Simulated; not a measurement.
C2H4SiZn can be A, `C=[C]1[SiH2][Zn]1`, or B, `[ZnH][C]1=C[SiH2]1`.

Isolated molecules relaxed with PBE0-D4/def2-TZVP; ΔE leaves out vibrations. CBS: MP2 limit from def2 TZ/QZ plus the TZ coupled-cluster correction, frozen cores. DFT in def2-TZVPP. B3LYP here is the variant with VWN-RPA as its local correlation; programs differ in this. Scalar relativity is left out up to krypton.

(1) Which is lower in electronic energy at CCSD(T)/CBS, and by how much? (Estimate.)

(2) Give E(B) − E(A) in kJ/mol with ωB97M-V, HF/def2-TZVPP, MP2/def2-TZVPP, r2SCAN-D4, B3LYP, CCSD/def2-TZVPP, B3LYP-D4. (Estimate.)

Largest T1 diagnostic: 0.022.

Results:

(1) The calculation gave: B, by 100.9 kJ/mol.

(2) The program gave: ωB97M-V -123.6, HF/def2-TZVPP -141.2, MP2/def2-TZVPP -118.9, r2SCAN-D4 -97.2, B3LYP -92.7, CCSD/def2-TZVPP -113.8, B3LYP-D4 -91.7. None reverses the order clearly.

In def2-TZVPP, CCSD(T) changes the Hartree–Fock value by +40.5 kJ/mol (the triples alone add +13.2 kJ/mol) and MP2 changes it by +22.2 kJ/mol. From PBE to PBE0 (25 % exact exchange), in def2-TZVPP and without D4, E(B) − E(A) moves by −21.4 kJ/mol.

Wall times of runs on species here (8 atoms): PBE0-D4/def2-TZVPP single point (2 runs), 2.7 to 2.9 s each; PBE0-D4/def2-TZVP relaxation (2 runs), 26 to 42 s each. They ran on 4 threads of Arm Neoverse V1 or Arm Neoverse V2. The hosts were shared with other jobs. The program was a development build.
